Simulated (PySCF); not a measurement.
**Ce(II) with different ligands**

Computed with PySCF 2.14.0, PBE0, def2-SVP on the ligands, density fitting, scalar-relativistic core potentials, no spin-orbit coupling, vacuum. The metal has lcecp-0-SVP with ECP48. Each complex is relaxed within the symmetry of a template of the same shape. Distances are means of the shortest metal–ligand contacts, charges and spins Mulliken's; removal energies are rigid, with the ligand's formal charge and no counterpoise, so too large; for an anion taken off a cation in vacuum most of it is the attraction of opposite charges, and multiply charged cations can part far more cheaply with an electron moved from ligand to metal. lcecp potentials hold a fixed number of 4f electrons in the core, out of states, spins and gaps.

| complex | point group | M–first ligand (Å) | charge on M (e) | removal of one first-named ligand (eV) | strongest infrared band, degenerate modes summed (cm⁻¹) | unstable modes (below −25 cm⁻¹) |
| --- | --- | --- | --- | --- | --- | --- |
| [CeH3(H2O)]− | Cs | 2.438 | 0.04 | 4.17 | 911 | 0 |
| [Ce(OH)3(NH3)]− | Cs | 2.366 | 0.46 | 4.18 | – | not given |
| [CeF3(NH3)]− | C3v | 2.304 | 0.67 | 4.51 | 392 | 0 |
| [CeF3(H2O)]− | C1 | 2.320 | 0.77 | 5.09 | 2760 | 0 |
| [CeH3(NH3)]− | Cs | 2.448 | -0.05 | 3.52 | 894 | 0 |
| [CeCl3(H2O)]− | Cs | 2.826 | 0.56 | 3.93 | 727 | 0 |
| [Ce(CH3)3(NH3)]− | Cs | 2.825 | 0.68 | 3.10 | – | 6 |

Task: A further member has point group C3v, M–first ligand (Å) 2.816, charge on M (e) 0.45, removal of one first-named ligand (eV) 3.59, strongest infrared band, degenerate modes summed (cm⁻¹) 1073, unstable modes (below −25 cm⁻¹) 0. Which complex is it?

Result: [CeCl3(NH3)]−. Other answers can fit too; this one was computed.

Members with unstable modes aren't minima as they stand: saddle points kept by symmetry or, where the modes are soft, flat surfaces and noise. Moved off a saddle point of the template and relaxed again: [CeF3(H2O)]−, [CeH3(NH3)]−, [CeCl3(H2O)]−. One start shape was tried for each, so a minimum needn't be the lowest isomer. Oxidation states forced by the potential, rare, strongly oxidising or of another configuration in reality: [CeH3(H2O)]−, [Ce(OH)3(NH3)]−, [CeF3(NH3)]−, [CeF3(H2O)]−, [CeCl3(NH3)]−, [CeH3(NH3)]−, [CeCl3(H2O)]−, [Ce(CH3)3(NH3)]−.

Run times: 31 timed runs behind this (inputs of 7 to 17 atoms) took 1.1 s to 17 min of wall time each (median 22 s), on 2 to 4 threads of various Arm Neoverse and Intel Xeon processors. The hosts were shared, so the times are rough.
